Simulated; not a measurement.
Consider the redistribution: `[CH3][Ge][O][SiH3]` + `[OH][Ga]([F])[Cl]` → `[CH3][Ge][F]` + `[OH][Ga]([Cl])[O][SiH3]`.

Isolated molecules relaxed with PBE0-D4/def2-TZVP; ΔE leaves out vibrations. CBS: MP2 limit from def2 TZ/QZ plus the TZ coupled-cluster correction, frozen cores. Functionals use def2-TZVPP. For Ga, Ge outer-core shells are correlated without core-valence functions, which leaves a few kJ/mol of doubt a bond. Scalar relativity is left out up to krypton. One conformer a species, not always the lowest.

(1) Is it downhill or uphill in electronic energy at CCSD(T)/CBS, and by how much? (Best estimate.)

(2) What do these levels give: PBE0-D4, B2PLYP, PBE0, SCS-MP2/def2-TZVPP, HF/def2-QZVPP, HF/CBS(def2)? (Estimate.)

Largest T1 diagnostic among the species: 0.014.

Answers

(1) Computed: Downhill: ΔE = -2.2 kcal/mol.

(2) The calculation gave: PBE0-D4 -1.7, B2PLYP -1.6, PBE0 -1.6, SCS-MP2/def2-TZVPP -1.3, HF/def2-QZVPP -2.5, HF/CBS(def2) -2.5 kcal/mol.

In def2-TZVPP, CCSD(T) changes the Hartree–Fock value by +1.1 kcal/mol (the triples alone add +0.3 kcal/mol) and MP2 changes it by +1.5 kcal/mol.

Wall times of runs on species here (5 to 10 atoms): PBE0-D4/def2-TZVPP single point (4 runs), 1.6 to 6.5 s each; PBE0-D4/def2-TZVP vibrational analysis (3 runs), 39 s to 7.9 min each. They ran on 2 threads of AMD EPYC 7R13 (where recorded). Some hosts were shared, so the times are rough. The program was a development build.
